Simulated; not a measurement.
Values are calculated unless marked as measured or tabulated.
Pu V, configuration [Rn] 5f4.

Code: a radial shooting solver on a logarithmic mesh with Libxc functionals. Model: scalar-relativistic Kohn-Sham, SCAN, spin-unpolarised, spherical densities, finite nucleus; meta-GGA in the generalised Kohn-Sham scheme; Fermi nuclear charge, rms radius 5.8948 fm.

Energy parts (hartree):
| part | energy |
|---|---|
| total | -29550.8144 |
| kinetic | 35023.9133 |
| electron-nucleus | -74909.4747 |
| Hartree | 10825.4078 |
| exchange-correlation | -490.6607 |

Orbitals (lengths in bohr, moments of r in powers of bohr; r(max) is where P^2 peaks):
orbital  occ.  eigenvalue (hartree)    r(max)
1s          2             -4496.248  0.007815
2s          2             -850.3493   0.04669
2p          6             -701.6542   0.04015
3s          2             -217.9995    0.1323
3p          6             -176.7692    0.1355
3d         10             -141.9729    0.1111
4s          2             -57.73714    0.2944
4p          6             -44.22958    0.3154
4d         10             -30.94877    0.3184
4f         14             -17.07386    0.2759
5s          2             -14.16353    0.6088
5p          6              -9.94594    0.6768
5d         10              -5.55415    0.7593
6s          2              -3.31483     1.279
6p          6              -2.25658     1.517
5f          4              -1.57358    0.9716

The highest occupied level is 5f at -42.819 eV. Summed over all electrons, <r^2> = 46.91 bohr^2, which gives a Langevin (diamagnetic) susceptibility term of -37.2 x 10^-6 cm^3/mol.

Timing: the calculation behind this took 0.2 s on one thread (processor not recorded).
